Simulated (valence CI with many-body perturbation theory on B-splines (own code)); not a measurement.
## Mt38+ in brief

Method: relativistic CI+MBPT: three valence electrons over a frozen Dirac-Fock core [Xe] 4f14, a basis of 9 s, 9 p, 10 d, 8 f, 5 g, 3 h, 1 i functions for each j, with the one-electron correlation potential Σ1 (screened to all orders), the two-electron term Σ2, the three-electron term Σ3, Breit, model QED; selected single and double excitations, second order for the rest (own B-spline code, finite nucleus).

The last digits are not significant, and no measured levels were compared; by estimate large intervals hold to a few tenths of a per cent, small ones and those within an open d or f shell to about a per cent. Only levels of the ground parity were solved; by the run's estimate the other parity begins above the list, which can be wrong where configurations are misplaced.

Levels are named by their leading jj configuration (3d3/2^4 stands for four electrons in 3d with j = 3/2), which in mixed levels can hold well under half, so a name can repeat and another be missing.

Rates and lifetimes use the calculated energies. Strong lines usually hold to 10 to 20 %, long lifetimes can be off by a factor of two.

Task: What is the ground level?

Result: (5d3/2^3) J=3/2, composition 42 % 5d³ ²D + 40 % 5d³ ⁴F + 12 % 5d³ ²P, g = 0.752.

Task: How well does LS coupling describe the low levels?

Result: Among the lowest 19 levels the leading LS term, summed over configurations, holds 57 % on average. For single configurations the figures are 57 % in LS and 99 % in jj coupling. Terms mix most in the J = 3/2 level at 33.16 eV, where the leading one holds 38 %.

Task: What is the ionisation energy?

Result: 1354 eV; NIST lists 1352 ± 4 eV (theoretical).

Task: Name the longest-lived excited levels whose lifetime is computed, and their main decay.

Result: (5d3/2^2 5d5/2) J=9/2 at 34.87 eV lives 9290 s, mostly by E2 to (5d3/2^2 5d5/2) J=5/2.

Time and hardware: the run behind this took 80 s (wall time) on one thread of Intel Xeon Platinum 8488C (Sapphire Rapids). The host was shared with other jobs, which can slow a run.
